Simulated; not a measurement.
Reactions of C₅H₄ (`C#CC#CC`).

Computed with an electronic-structure code on PBE0-D4/def2-TZVP structures; ΔE is electronic, products minus reactants. CBS: MP2 limit from def2 TZ/QZ plus the TZ coupled-cluster correction, frozen cores. This one scheme is used for every species, atoms too. DFT in def2-TZVPP. Open shells (•) are unrestricted, without spin–orbit coupling. Spin–orbit coupling would lower the free atoms: a little for C. For Br, Ge outer-core shells are correlated without core-valence functions, so the limit isn't a true one: a few kJ/mol of doubt a bond, and 10 to 20 or more in all where bonds break to atoms. Scalar relativity is left out up to krypton. One conformer a species, not always the lowest.

```
                                               reaction  PBE0-D4 (kJ/mol)  B2PLYP (kJ/mol)  ωB97M-V (kJ/mol)  r2SCAN-D4 (kJ/mol)
                                `C#CC#CC` → 5 C• + 4 H•              4230             4159              4173                4197
`C#CC#CC` + `[NH2][GeH3]` → `C#[C][GeH2][NH2]` + `C#CC`                 2               -7               -19                   6
              `C#CC#CC` + GeH₄ → `CC#[C][GeH3]` + `C#C`                 9                0               -11                  13
        `C#CC#CC` + `COB(O)Br` → `COB(Br)OC` + `C#CC#C`                88               80                79                  86
     `C#CC#CC` + `[OH][GeH3]` → `CC#C[O][GeH3]` + `C#C`               100              101                87                 108
                        `C#CC#CC` + H₂ → `C#CC#C` + CH₄               -35              -43               -41                 -35
                               `C#CC#CC` → `C=C=C1C=C1`               103              141               115                 115
      `C#CC#CC` + `C[SiH2]BS` → `C#CSB[SiH2]C` + `C#CC`                79              100                77                  85
               `C#CC#CC` → `C#CC#C` + `[CH2]` (triplet)               467              457               466                 446
                      `C#CC#CC` + H–F → `CF` + `C#CC#C`                86               76                76                  80
```

Question: Give the CCSD(T)/CBS values in the same order. (An estimate is asked.)

Answer: Computed: 4156, -21, -14, 77, 96, -43, 134, 80, 461, 83 kJ/mol.

Largest T1 diagnostic: 0.014, for `C[SiH2]BS`.

Wall times of runs on species here (2 to 13 atoms): PBE0-D4/def2-TZVPP single point (20 runs), 0.05 to 6 s each on 2 to 4 threads, plus one NVIDIA H100 GPU for one of the runs; B97M-V/def2-TZVPP single point (18 runs), 0.15 to 11 s each on 2 to 4 threads, plus one NVIDIA H100 GPU for one of the runs; PBE0-D4/def2-TZVP relaxation (20 runs), 0.15 to 95 s each on 2 to 4 threads, plus one NVIDIA H100 GPU for one of the runs; PBE0-D4/def2-TZVP vibrational analysis (18 runs), 0.15 s to 4.9 min each on 2 to 4 threads, plus one NVIDIA H100 GPU for one of the runs. They ran on various AMD EPYC, Arm Neoverse and Intel Xeon processors (where recorded). Some hosts and some GPUs were shared, so the times are rough. The program was a development build.
